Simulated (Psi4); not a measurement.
## A ladder of methods for SnHSCl (SMILES [SH][Sn][Cl])

SnHSCl has 4 atoms, charge 0, and is taken as a singlet. As SMILES, `[SH][Sn][Cl]`. Geometry: relaxed at PBE0-D4/def2-TZVP.

Each level gives the electronic atomisation energy (eV). The values are calculated. Electronic energies at fixed atoms, without zero-point motion or spin-orbit coupling.

```json
{"level": "r2SCAN/def2-SVP (core potential)", "kind": "meta-GGA", "program": "Psi4", "value (eV)": "11.02", "CPU time (all runs)": "75 s"}
{"level": "B3LYP/def2-SVP (core potential)", "kind": "global hybrid", "program": "Psi4", "value (eV)": "10.65", "CPU time (all runs)": "27 s"}
{"level": "BHLYP/def2-SVP (core potential)", "kind": "global hybrid", "program": "Psi4", "value (eV)": "10.17", "CPU time (all runs)": "28 s"}
{"level": "PBE0/def2-SVP (core potential)", "kind": "global hybrid", "program": "Psi4", "value (eV)": "10.80", "CPU time (all runs)": "25 s"}
{"level": "TPSSh/def2-SVP (core potential)", "kind": "hybrid meta-GGA", "program": "Psi4", "value (eV)": "10.98", "CPU time (all runs)": "45 s"}
{"level": "CAM-B3LYP/def2-SVP (core potential)", "kind": "range-separated hybrid", "program": "Psi4", "value (eV)": "10.58", "CPU time (all runs)": "44 s"}
{"level": "wB97M-V/def2-SVP (core potential)", "kind": "range-separated hybrid", "program": "Psi4", "value (eV)": "11.00", "CPU time (all runs)": "1.8 min"}
{"level": "wB97X-V/def2-SVP (core potential)", "kind": "range-separated hybrid", "program": "Psi4", "value (eV)": "10.97", "CPU time (all runs)": "63 s"}
```

The values span 10.17 to 11.02 eV. CPU times are rough (shared hosts, several kinds of processor and program).

Hardware used for the timed run behind this: one thread of AMD EPYC 7R43 (Zen 3). The machine was shared with other jobs.
